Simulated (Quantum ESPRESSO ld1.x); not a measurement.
Input file for ld1.x (Quantum ESPRESSO 7.5):

```
 &input
    zed=84.0,
    iswitch=1,
    rel=2,
    dft='BLYP',
    config='[He]',
    rel_dist='average',
    verbosity='high',
    lsmall=.true.,
    prefix='ld1',
    max_out_wfc=37,
    file_charge='ld1.rho',
 /
```

Standard output:

```
     Program LD1 v.7.5 starts

     --------------------------- All-electron run ----------------------------

     dirac relativistic calculation

     atomic number is 84.00
     dft =BLYP   lsd =0 sic =0 latt =0  beta=0.20 tr2=1.0E-14
     Exchange-correlation= BLYP
                           (   1   3   1   3   0   0   0)
     mesh =2131 r(mesh) = 100.40211 a.u. xmin = -8.00 dx = 0.00800
     1 Ry =  13.60569312 eV, c = 137.03599908

     n l j   nl                  e(Ry)          e(Ha)          e(eV)
     Spin orbit split results
     1 0 0.5 1S 1( 2.00)   -7714.875074073   -3857.437537037-104966.2227401
     Averaged results
     1 0     1S 1( 2.00)   -7714.875074073   -3857.437537037-104966.2227401

     final scf error:  7.1E-15 reached in  13 iterations

     Etot =  -15644.126366 Ry,   -7822.063183 Ha, -212849.182515 eV

     Ekin =   19788.675926 Ry,    9894.337963 Ha,  269238.651954 eV
     Encl =  -35555.041817 Ry,  -17777.520908 Ha, -483750.987936 eV
     Eh   =     247.358732 Ry,     123.679366 Ha,    3365.487001 eV
     Exc  =    -125.119207 Ry,     -62.559604 Ha,   -1702.333534 eV

     normalization and overlap integrals

     s(1S/1S) =  1.000000  <r> =   0.0154  <r2> =    0.0003  r(max) =   0.0094
     LC norm =  0.89586684 + SC norm =  0.10413316 =  1.00000000

     LC charge =  1.79173368 + SC charge =  0.20826632 =  2.00000000

     ------------------------ End of All-electron run ------------------------
```

Run on one thread of a shared host, so times are rough (Intel(R) Xeon(R) Processor @ 2.60GHz): 0.33 s of CPU time, 0.68 s wall, 13 iterations on 2131 mesh points.
